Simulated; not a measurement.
## A barrier at the coupled-cluster level

Start structure (CH$_{7}$BO$_{2}$S, closed shell), relaxed at PBE0-D4/def2-TZVP:

```tsv
atom	x (Å)	y (Å)	z (Å)
B1	-0.1817	-0.4492	0.6895
C2	-0.6320	-0.7878	2.1519
O3	0.0411	-1.4863	-0.1811
O4	-0.0410	0.8596	0.3170
H5	-0.0760	1.9113	-3.1609
S6	0.8710	0.9702	-3.0209
H7	-0.1060	-1.6619	2.5416
H8	-0.4872	0.0518	2.8328
H9	-1.6984	-1.0379	2.1593
H10	0.2921	-1.2065	-1.0654
H11	0.2170	0.9698	-0.6073
H12	1.8008	1.8668	-2.6564
```

The step: CH₅BO₂ ([CH3][B]([OH])[OH]) + H₂S → BH₃SO₂ ([OH][B]([OH])[SH]) + CH₄; bonds formed: B1–S6, C2–H5; bonds broken: B1–C2, H5–S6. Program: an electronic-structure code. Basis: def2-TZVPP and def2-QZVPP. Cores are frozen in the correlated methods. Extrapolation: Hartree–Fock as exp(−7.88 √X), correlation as X^−2.97. Energies below are by CCSD(T) at an estimated basis limit (MP2 extrapolated from triple and quadruple zeta, plus CCSD(T) − MP2 in triple zeta).

Task: What are the electronic barrier and the energy of the step, from the start structure to the end structure? (Judge from chemistry; the value comes from the calculation.)

Result: The calculation gives: Barrier 201.0 kJ/mol; step energy -53.9 kJ/mol (downhill); reverse barrier, their difference, 254.9 kJ/mol. Barrier and step energy count from the start structure, the reverse barrier from the end structure.

The saddle point: One imaginary mode of 1030i cm⁻¹.
```csv
pair,start (Å),saddle (Å),end (Å)
B1–S6,4.11,2.18,1.83
C2–H5,5.98,1.38,1.09
B1–C2,1.57,1.76,3.53
H5–S6,1.34,1.70,3.42
```

Zero-point energy (harmonic, PBE0-D4): ZPE is 230.1 kJ/mol at the start and 225.2 kJ/mol at the saddle, so the barrier goes from 201.0 to 196.2 kJ/mol.

No T1 diagnostic of these runs exceeds 0.012.

Labels in which every atom is bracketed show which atoms are joined, not bond orders.

For scale, one of the runs: CCSD(T)/def2-TZVPP, 264 basis functions, launched by `dft run in.yaml --threads 8 --pin off --events-out ev --progress --plain --max-ram 19148MiB`. Time: 2.2 min of wall clock on 8 CPU threads of an Arm Neoverse V1; the host was shared. Peak host memory: 6.8 GiB.
